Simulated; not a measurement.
What each rung costs, and what it gives

Saddle point of C2H8AlNO, closed shell (C₂H₈AlNO ([CH3][NH][Al]([CH3])[OH]) → CH₃AlO ([CH2][Al][OH]) + CH₅N ([CH3][NH2]) (still joined by a long Al–N bond); bonds formed: N2–H5; bonds broken: C4–H5; bonds weakened to dative contacts: Al1–N2), PBE0-D4/def2-TZVP structure:

```
13
angstrom
Al -1.1093 0.6758 -0.0898
N 0.5445 -0.1904 -0.6475
C 0.9223 -1.4664 -0.0542
C -0.0654 1.9589 0.7445
H 0.7767 0.7214 0.1485
O -2.5444 -0.2221 -0.1490
H 0.9268 -0.0807 -1.5784
H 0.3834 -2.3092 -0.4962
H 1.9952 -1.6540 -0.1467
H 0.6844 -1.4401 1.0142
H -0.3271 2.4843 1.6608
H 0.4438 2.6429 0.0549
H -2.6310 -1.1202 -0.4613
```

Barriers are electronic and count from the start structure reached by relaxing down the imaginary mode.

Basis: as named in each row; cores frozen in the correlated methods. B3LYP uses VWN-RPA correlation. Extrapolation: Hartree–Fock as exp(−7.88 √X), correlation as X^−2.97.

Times are rough, for one single point on 8 threads of a shared host (Oxide Virtual Turin-like).

The estimate by CCSD(T) at an estimated basis limit (MP2 extrapolated from triple and quadruple zeta, plus CCSD(T) − MP2 in triple zeta) is 3.142 eV.

```csv
method,basis,time (s),barrier (eV),method less estimate
HF,STO-3G,under 1,5.487,2.345
PBE-D4,STO-3G,under 1,3.760,0.619
SPW92,def2-SVP,under 1,2.552,-0.590
B3LYP-D4,6-31G,under 1,3.098,-0.044
PBE-D4,def2-SVP,under 1,2.742,-0.399
PBE0-D4,def2-SVP,under 1,2.972,-0.170
SPW92,def2-TZVPP,1,2.595,-0.546
PBE-D4,def2-TZVPP,1,2.783,-0.359
BLYP-D4,def2-TZVPP,1,2.921,-0.220
BHLYP-D4,def2-TZVPP,2,3.337,0.196
PBE0-D4,def2-TZVPP,2,2.995,-0.146
B3LYP-D4,def2-TZVPP,2,3.088,-0.053
r2SCAN-D4,def2-TZVPP,2,2.975,-0.166
r2SCAN0-D4,def2-TZVPP,2,3.111,-0.030
CAM-B3LYP-D4,def2-TZVPP,2,3.189,0.047
wB97M-V,def2-SVP,2,3.093,-0.049
B97M-V,def2-TZVPP,3,3.122,-0.019
B2PLYP,def2-TZVPP,4,3.134,-0.008
CCSD(T),def2-SVP,4,3.193,0.051
PBE-QIDH,def2-TZVPP,4,3.138,-0.004
RPA on PBE,def2-TZVPP,4,3.102,-0.039
wB97M-V,def2-TZVPP,4,3.129,-0.012
wB97X-V,def2-TZVPP,4,3.208,0.066
MP2,def2-QZVPP,13,3.102,-0.039
CCSD(T),def2-TZVPP,63,3.142,0.001
```

All methods are single points on the PBE0-D4 structures.

T1 diagnostic: at most 0.014.

Labels in which every atom is bracketed show which atoms are joined, not bond orders.
